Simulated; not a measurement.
Mo(SeMe2)(CO)5 (C7H6MoO5Se) was relaxed with r2SCAN-D4 (def2-SVP) in these states: charge +1 doublet, neutral singlet, neutral triplet. The geometries follow in no particular order.

In the def2 sets Mo takes a core potential; there is no spin–orbit coupling.

A:

```xyz
20

Mo   -1.780   -0.696   -0.333
Se    1.961   -0.348   -0.051
C     2.127    0.324    1.769
C     2.242    1.348   -0.965
H     1.409    1.139    1.935
H     3.153    0.673    1.948
H     1.901   -0.513    2.444
H     1.515    2.091   -0.608
H     3.268    1.701   -0.794
H     2.089    1.165   -2.038
C    -3.804   -0.843   -0.471
O    -4.952   -0.918   -0.546
C    -0.629   -2.280   -0.876
O    -0.006   -3.198   -1.191
C    -1.021    1.044    0.346
O    -0.642    2.066    0.742
C    -1.657    0.021   -2.243
O    -1.559    0.429   -3.316
C    -1.814   -1.404    1.583
O    -1.803   -1.800    2.665
```

B:

```xyz
20

Mo    0.321   -0.214    1.234
Se   -1.305    0.496   -0.766
C    -1.185   -0.966   -2.055
C    -0.280    1.789   -1.813
H    -0.131   -1.195   -2.263
H    -1.716   -0.684   -2.974
H    -1.671   -1.838   -1.596
H     0.715    1.382   -2.038
H    -0.828    2.022   -2.736
H    -0.183    2.693   -1.198
C     1.514   -0.742    2.732
O     2.210   -1.051    3.601
C    -1.186    0.158    2.572
O    -2.015    0.361    3.344
C     1.801   -0.572   -0.120
O     2.629   -0.769   -0.900
C     0.953    1.720    1.416
O     1.320    2.808    1.525
C    -0.310   -2.150    1.063
O    -0.655   -3.247    0.972
```

C:

```xyz
20

Mo   -0.461    0.861   -0.906
Se    1.303   -0.577    0.363
C     0.804   -2.460    0.387
C     1.268   -0.220    2.278
H    -0.174   -2.580    0.874
H     1.584   -3.007    0.933
H     0.765   -2.801   -0.655
H     0.270   -0.442    2.680
H     2.031   -0.852    2.752
H     1.518    0.840    2.418
C    -2.099    1.834   -1.658
O    -3.026    2.364   -2.060
C     0.766    1.805   -2.340
O     1.391    2.335   -3.129
C    -1.779   -0.001    0.452
O    -2.477   -0.491    1.211
C    -0.105    2.408    0.402
O     0.095    3.262    1.135
C    -0.757   -0.701   -2.210
O    -0.919   -1.576   -2.929
```

Judge from the bond lengths which geometry belongs to which state (an estimate).

A is the neutral triplet (Mo1–Se2 3.768 Å, Mo1–C13 2.032 Å, Mo1–C15 2.016 Å); B is the neutral singlet (Mo1–Se2 2.673 Å, Mo1–C13 2.049 Å, Mo1–C15 2.038 Å); C is the charge +1 doublet (Mo1–Se2 2.606 Å, Mo1–C13 2.110 Å, Mo1–C15 2.079 Å).

The neutral triplet has come apart into loosely held pieces.

Cost: 3 timed runs behind this (r2SCAN-D4/def2-SVP relaxation; inputs of 20 atoms) took 23 s to 3.1 min of wall time each, on one NVIDIA H100 GPU, with 2 threads of AMD EPYC 7R13. Launch command: `dft run in.yaml --threads 2 --pin off --events-out ev --progress --plain --max-ram 22528MiB --backend cuda --devices 0, --max-vram 18GiB`. The hosts and some GPUs were shared, so the times are rough. The program was a development build.
